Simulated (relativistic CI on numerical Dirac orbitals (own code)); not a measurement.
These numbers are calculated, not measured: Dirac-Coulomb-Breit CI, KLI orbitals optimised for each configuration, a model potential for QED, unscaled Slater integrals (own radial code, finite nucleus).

Configurations in the expansion (outside the closed core [Kr] 4d10): 4f14 5s2 5p5, 4f14 5s 5p6, 4f14 5s2 5p4 5d, 4f14 5s2 5p4 5f, 4f14 5s 5p5 5d, 4f14 5s2 5p4 5g, 4f14 5s 5p5 5f, 4f13 5s2 5p6, 4f14 5s2 5p3 5d 5f, 4f14 5p6 5d, 4f14 5s2 5p4 6s, 4f14 5s 5p5 5g, 4f14 5s 5p4 5d2, 4f14 5s2 5p4 6p, 4f14 5p6 5f, 4f14 5s2 5p3 5f 6s, 4f14 5p6 6s, 4f14 5s 5p4 5d 6s, 4f14 5s 5p5 6s, 4f14 5s2 5p4 6d, 4f13 5s2 5p5 5d, 4f14 5s2 5p3 5f 5g, 4f14 5p6 5g, 4f14 5s 5p4 5d 5g, 4f14 5p5 5d2, 4f14 5p4 5d3, 4f14 5p4 5d2 5f, 4f14 5p4 5d2 5g, 4f14 5s2 5p3 5d 6s, 4f14 5s2 5p2 5d2 6s, 4f14 5s2 5p2 5d 5f 6s, 4f14 5s 5p3 5d2 6s, 4f14 5s2 5p2 5d 5g 6s, 4f14 5s 5p3 5d 5f 6s, 4f14 5s2 5p3 6s2, 4f14 5s2 5p2 5d 6s2, 4f14 5s2 5p2 5f 6s2, 4f14 5s 5p3 5d 6s2, 4f14 5s2 5p2 5g 6s2, 4f14 5s 5p3 5f 6s2. Double excitations out of closed p, d and f shells are left out; levels of such configurations are missing from the list, as are those of other unlisted configurations, and high levels can miss mixing partners. These lack a partner that the ground configuration has and come out too high: 4f13 5s2 5p6, 4f14 5s2 5p4 6s, 4f14 5s2 5p4 6p, 4f14 5s2 5p4 6d, 4f13 5s2 5p5 5d.

At this charge energies of transitions that change n are usually good to better than 1 %, and those within a shell (Δn = 0) to a few per cent.

Outline of the computed level scheme of Db XXXIX. Lowest level of each configuration: 4f14 5s2 5p5 2P°_3/2 at 0.000 eV; 4f14 5s2 5p4 5d 4D_3/2 at 138.775 eV; 4f14 5s 5p6 2S_1/2 at 266.771 eV; 4f14 5s2 5p4 5f 2F°_5/2 at 353.845 eV; 4f14 5s 5p5 5d 4P°_1/2 at 405.310 eV.

Some strong electric-dipole decays among the lowest 45 levels: 4f14 5s2 5p4 5d 2S_1/2 → 4f14 5s2 5p5 2P°_3/2 (6.7e+12 s⁻¹); 4f14 5s2 5p4 5d 2D_5/2 → 4f14 5s2 5p5 2P°_3/2 (5.0e+12 s⁻¹); 4f14 5s2 5p4 5d 2P_3/2 → 4f14 5s2 5p5 2P°_3/2 (4.8e+12 s⁻¹); 4f14 5s2 5p4 5d 2P_1/2 → 4f14 5s2 5p5 2P°_1/2 (2.3e+12 s⁻¹); 4f14 5s 5p6 2S_1/2 → 4f14 5s2 5p5 2P°_3/2 (1.9e+12 s⁻¹); 4f14 5s2 5p4 5d 2D_3/2 → 4f14 5s2 5p5 2P°_1/2 (1.7e+12 s⁻¹); 4f14 5s2 5p4 5d 2D_5/2 → 4f14 5s2 5p5 2P°_3/2 (1.5e+12 s⁻¹); 4f14 5s 5p5 5d 4F°_7/2 → 4f14 5s2 5p4 5d 2F_7/2 (1.4e+12 s⁻¹).

LS names give the leading component of a level, which can be under half, so a name can repeat, a term be missing and a line seem to break the LS rules.

The calculation behind this took 11 s of wall time on one thread of AMD EPYC 7B13 (Zen 3). The host was shared, so the time is rough.
